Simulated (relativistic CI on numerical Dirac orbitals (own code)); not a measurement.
Radial parameters of Bh65+

Method of calculation: Dirac-Coulomb-Breit CI, KLI orbitals optimised for each configuration, model QED, unscaled Slater integrals (own radial code, finite nucleus).

Slater integrals F^k, G^k are unscaled and averaged over j, outside the closed core [Ar] 3d10; ζ comes from projecting the Hamiltonian with its Breit term on Σ l·s of the shell.

- 4s²4p⁶4d⁶: F^2(4d,4d) = 394400, F^4(4d,4d) = 268580, ζ(4d) = 398520 cm⁻¹; <r>(4d) = 0.2513, <r^2>(4d) = 0.07242 (bohr units).
- 4s²4p⁶4d⁵4f: F^2(4d,4d) = 394220, F^4(4d,4d) = 268450, ζ(4d) = 398190, F^2(4d,4f) = 399820, F^4(4d,4f) = 258470, G^1(4d,4f) = 380410, G^3(4d,4f) = 270800, G^5(4d,4f) = 201600, ζ(4f) = 88848 cm⁻¹; <r>(4d) = 0.2514, <r^2>(4d) = 0.0725, <r>(4f) = 0.2294, <r^2>(4f) = 0.05931 (bohr units).
- 4s²4p⁵4d⁷: ζ(4p) = 3.648e+06, F^2(4d,4d) = 394360, F^4(4d,4d) = 268540, F^2(4p,4d) = 393790, G^1(4p,4d) = 481350, G^3(4p,4d) = 308460, ζ(4d) = 397820 cm⁻¹; <r>(4p) = 0.2488, <r^2>(4p) = 0.07068, <r>(4d) = 0.2513, <r^2>(4d) = 0.07243 (bohr units).

(1) Give the Racah parameters of the d shell in 4s²4p⁶4d⁶.

Averages of the first 10 configurations, taken without configuration mixing, which lowers the lowest level and can move excited configurations by several eV; other configurations of the list can lie among them:

```csv
Configuration,Parity,States,Average energy above the lowest level (eV)
4s²4p⁶4d⁶,even,210,204.5
4s²4p⁶4d⁵4f,odd,3528,631.1
4s²4p⁵4d⁷,odd,720,824.6
4s²4p⁴4d⁸,even,675,1450.1
4s4p⁶4d⁷,even,240,1499.8
4s4p⁶4d⁶4f,odd,5880,1922.5
4p⁶4d⁸,even,45,2803.2
4s²4p⁶4d⁵5s,even,504,1465.7
4s4p⁵4d⁸,odd,540,2117.6
4s²4p⁶4d⁵5d,even,2520,2047.1
```

Results:

(1) B = F²/49 − 5F⁴/441 = 5004 cm⁻¹ and C = 35F⁴/441 = 21316 cm⁻¹.

Run time: the calculation behind this took 2.6 s (wall time) on one thread (processor not recorded).
